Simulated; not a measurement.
Reactions of BrFHInO (`[OH][In]([F])[Br]`).

Computed with an electronic-structure code on PBE0-D4/def2-TZVP structures; ΔE is electronic, products minus reactants. CCSD(T)/CBS adds triple-zeta CCSD(T) − MP2 to the extrapolated MP2 energy (def2 sets, frozen cores). This one scheme is used for every species. Double bonds are as drawn, so ΔE can hold a change between cis and trans. Elements past krypton have def2 core potentials. For Br, Ge, In outer-core shells are correlated without core-valence functions, which leaves a few kJ/mol of doubt a bond. Scalar relativity is left out up to krypton. Each species was taken in one conformer, which may not be the lowest.

```tsv
reaction	CCSD/CBS(def2) (kJ/mol)	HF/CBS(def2) (kJ/mol)
`[OH][In]([F])[Br]` + H₂S → `[OH][In]([SH])[Br]` + H–F	-46	-31
`[OH][In]([F])[Br]` + `N[SiH2][S][GeH3]` → `[NH2][In]([F])[Br]` + `O[SiH2][S][GeH3]`	-34	-35
`[OH][In]([F])[Br]` + `CCN` → `[OH][InH][Br]` + `CC(N)F`	75	70
`[OH][In]([F])[Br]` + `CF` → `[OH][In]([F])[CH2]F` + HBr	160	189
`[OH][In]([F])[Br]` + `CSCN` → `[NH2][In]([OH])[Br]` + `CSCF`	49	53
`[OH][In]([F])[Br]` + `CO/C=C/Cl` → `[OH][In]([Cl])[Br]` + `CO/C=C/F`	-40	-54
```

Q: Give the CCSD(T)/CBS values in the same order. (Estimate.)

A: Computed: -47, -33, 76, 157, 50, -37 kJ/mol.

Largest T1 diagnostic: 0.016, for `[OH][In]([F])[CH2]F`.

Wall times of runs on species here: PBE0-D4/def2-TZVP vibrational analysis (14 runs), 1.2 s to 6.4 min each. They ran on 2 to 4 threads of various AMD EPYC and Arm Neoverse processors (where recorded), plus one NVIDIA H100 GPU for one of the runs. Some shared hosts and GPUs; development build.
